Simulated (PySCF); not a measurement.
## Optical rotation: `CC1=C[C@@H]1[Si@H](C)BF`, C₅H₁₀BFSi

Molfile (atoms numbered from 1):
```
C5H10BFSi
     RDKit          3D

 18 18  0  0  0  0  0  0  0  0999 V2000
    2.5360    1.2592   -0.0854 C   0  0  0  0  0  0  0  0  0  0  0  0
    1.7709    0.1149    0.4102 C   0  0  0  0  0  0  0  0  0  0  0  0
    1.6463   -1.1104    0.8115 C   0  0  0  0  0  0  0  0  0  0  0  0
    0.3627   -0.3059    0.7686 C   0  0  2  0  0  0  0  0  0  0  0  0
   -0.9680   -0.5873   -0.5648 Si  0  0  2  0  0  4  0  0  0  0  0  0
   -1.7522    1.1179   -0.9290 C   0  0  0  0  0  0  0  0  0  0  0  0
   -2.2772   -1.9289    0.0591 B   0  0  0  0  0  0  0  0  0  0  0  0
   -3.4105   -1.5410    0.6115 F   0  0  0  0  0  0  0  0  0  0  0  0
    2.1806    1.5287   -1.0802 H   0  0  0  0  0  0  0  0  0  0  0  0
    3.5984    1.0268   -0.1351 H   0  0  0  0  0  0  0  0  0  0  0  0
    2.3868    2.1197    0.5672 H   0  0  0  0  0  0  0  0  0  0  0  0
    2.0543   -2.0609    1.0489 H   0  0  0  0  0  0  0  0  0  0  0  0
   -0.0126    0.0461    1.7338 H   0  0  0  0  0  0  0  0  0  0  0  0
   -0.2265   -0.9814   -1.7847 H   0  0  0  0  0  0  0  0  0  0  0  0
   -2.2339    1.5215   -0.0425 H   0  0  0  0  0  0  0  0  0  0  0  0
   -2.5092    1.0478   -1.7051 H   0  0  0  0  0  0  0  0  0  0  0  0
   -1.0112    1.8407   -1.2570 H   0  0  0  0  0  0  0  0  0  0  0  0
   -2.1435   -3.1013    0.0347 H   0  0  0  0  0  0  0  0  0  0  0  0
  1  2  1  0
  2  3  2  0
  3  4  1  0
  4  5  1  0
  5  6  1  0
  5  7  1  0
  7  8  1  0
  4  2  1  0
  1  9  1  0
  1 10  1  0
  1 11  1  0
  3 12  1  0
  4 13  1  1
  5 14  1  6
  6 15  1  0
  6 16  1  0
  6 17  1  0
  7 18  1  0
M  END
```

Level of theory: TDDFT LC-wPBE/def2-SVPD circular dichroism and optical rotation, one conformer, gas phase in PySCF. Geometry: GFN2-xTB.

The molecule is flexible and this is one conformer; a measurement averages over conformers.

Stereocentres: C4 S, Si5 S.

(1) Give the optical rotatory dispersion at 633, 589.3, 546, 436, 405, 365, 355 nm.

(2) And for the mirror image at 589.3 nm?

(3) What is the molar rotation [Φ] = [α]·M/100 of the geometry above at 589.3 nm?

Answers

(1) [α] in deg dm⁻¹ (g/mL)⁻¹:
```csv
λ (nm),origin-invariant length gauge,modified velocity gauge,length gauge (centre of mass),isotropic polarisability (au)
633,+439.0,+441.9,+441.4,97.8
589.3,+532.6,+535.8,+535.5,98.2
546,+661.4,+665.0,+665.0,98.7
436,+1375.7,+1380.0,+1382.4,101.0
405,+1833.9,+1837.5,+1842.5,102.1
365,+2947.8,+2948.3,+2961.0,104.2
355,+3412.9,+3411.5,+3427.9,104.8
```

(2) -532.6 deg dm⁻¹ (g/mL)⁻¹ (origin-invariant length gauge): the same size and the opposite sign.

(3) With M = 128.03 g/mol, +681.9 deg cm² dmol⁻¹ (origin-invariant length gauge).

The first excitation lies at 4.58 eV (271 nm) with R = +43.8 × 10⁻⁴⁰ esu² cm² (velocity form).

Timing: the PySCF run behind this (18 atoms in its input) took 2 min of wall time on one thread of Arm Neoverse V1, with a peak memory of 0.99 GiB. The host was shared, so the time is rough.
